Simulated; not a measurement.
Reactions of H₆O₂Si₃ (`[SiH3]O[Si]O[SiH3]`).

Gas-phase electronic energies from the program, PBE0-D4/def2-TZVP geometries. CBS: MP2 limit from def2 TZ/QZ plus the TZ coupled-cluster correction, frozen cores. This one scheme is used for every species. DFT in def2-TZVPP. Elements past krypton have def2 core potentials. For Sn, Te outer-core shells are correlated without core-valence functions, which leaves a few kJ/mol of doubt a bond. Scalar relativity is left out up to krypton. One conformer a species, not always the lowest.

```
                                                                              reaction  CCSD(T)/CBS(def2) (kJ/mol)
          `[SiH3]O[Si]O[SiH3]` + `C[SiH2][TeH]` → `C[SiH2][Te][SiH3]` + `O[Si]O[SiH3]`                          29
`[SiH3]O[Si]O[SiH3]` + `[OH][Zn][O][SiH3]` → `[SiH3][O][Zn][O][SiH3]` + `O[Si]O[SiH3]`                         -12
   `[SiH3]O[Si]O[SiH3]` + `O[Si](Cl)(Cl)Cl` → `[SiH3]O[Si](Cl)(Cl)Cl` + `O[Si]O[SiH3]`                         -11
             `[SiH3]O[Si]O[SiH3]` + `FBN[SiH3]` → `FBN([SiH3])[SiH3]` + `O[Si]O[SiH3]`                           ?
              `[SiH3]O[Si]O[SiH3]` + `[SH][SnH3]` → `[SiH3][S][SnH3]` + `O[Si]O[SiH3]`                          29
```

(1) Fill in the missing values. (Best estimate.)

Largest T1 diagnostic: 0.016, for `[OH][Zn][O][SiH3]`.

Results:

(1) Computed: `[SiH3]O[Si]O[SiH3]` + `FBN[SiH3]` → `FBN([SiH3])[SiH3]` + `O[Si]O[SiH3]`: +47.9 kJ/mol.

Wall times of runs on species here (6 to 12 atoms): PBE0-D4/def2-TZVPP single point (12 runs), 1 to 6 s each on 2 to 4 threads, plus one NVIDIA H100 GPU for 2 of the runs; PBE0-D4/def2-TZVP vibrational analysis (11 runs), 25 s to 2.9 min each on 2 to 4 threads, plus one NVIDIA H100 GPU for one of the runs. They ran on various AMD EPYC, Arm Neoverse and Intel Xeon processors (where recorded). Some hosts and some GPUs were shared with other jobs. The program was a development build.
